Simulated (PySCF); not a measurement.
C5H9O (SMILES CC(C)C[C]=O), doublet, geometry from GFN2-xTB. Base run: R2SCAN/3-21G (PySCF).

Here is a job for PySCF.
```python
from pyscf import gto, scf, dft

mol = gto.M(
    atom='''
C    -1.43137218    1.51114528    0.66582793
C    -0.61008007    0.25541855    0.38791818
C    -1.37077313   -0.70046081   -0.52438665
C     0.73765026    0.65344583   -0.25111445
C     1.72487285   -0.44051030   -0.35919385
O     1.73902799   -1.57162674    0.01451142
H    -2.38147449    1.24444166    1.12306842
H    -0.90363448    2.18062534    1.34171183
H    -1.63580895    2.04503542   -0.26017168
H    -0.39969186   -0.25246811    1.33493460
H    -1.59512963   -0.22231892   -1.47636432
H    -2.30811202   -1.00034179   -0.06160407
H    -0.78391031   -1.59534713   -0.71535372
H     1.21810368    1.44074148    0.33692119
H     0.57564781    1.05841485   -1.25354047
''',
    basis='3-21g',
    spin=1,
    verbose=4,
)

mf = dft.UKS(mol)
mf.xc = 'r2scan'
mf.kernel()
```

The base run was repeated with changes; each row names its change, and settings that it needs were set with it.

```
change                                                           ΔE vs base (eV)  <S^2>  SCF cycles        outcome
---------------------------------------------------------------  ---------------  -----  ----------  -------------
base                                                                        0.00  0.752          12      converged
reference = restricted open-shell                                           0.02  0.750          10      converged
charge = 0; multiplicity = 4                                                6.19  3.756          17      converged
charge = 0; multiplicity = 6                                               16.48  8.759          32      converged
charge = 1; multiplicity = 1                                                7.48  0.000          11      converged
charge = 1; multiplicity = 3                                               11.02  2.003          17      converged
charge = 2; multiplicity = 2                                               23.97  0.753          19      converged
charge = 2; multiplicity = 2; reference = restricted open-shell                -      -          50  not converged
charge = 0; multiplicity = 6; reference = restricted open-shell                -      -          50  not converged
charge = -1; multiplicity = 1                                               2.15  0.000          12      converged
charge = 0; multiplicity = 4; reference = restricted open-shell                -      -          50  not converged
```

Open shells are given as the SCF converged; they aren't shown to be the lowest states, and a large step between rows can be another state.

All states are at the same geometry, so the differences are vertical. Another spin state of an ion may lie lower. Anions depend strongly on diffuse functions, and one that lies above the neutral species isn't bound at this level. A row whose <S^2> is well above S(S+1) is a mixture of spin states.
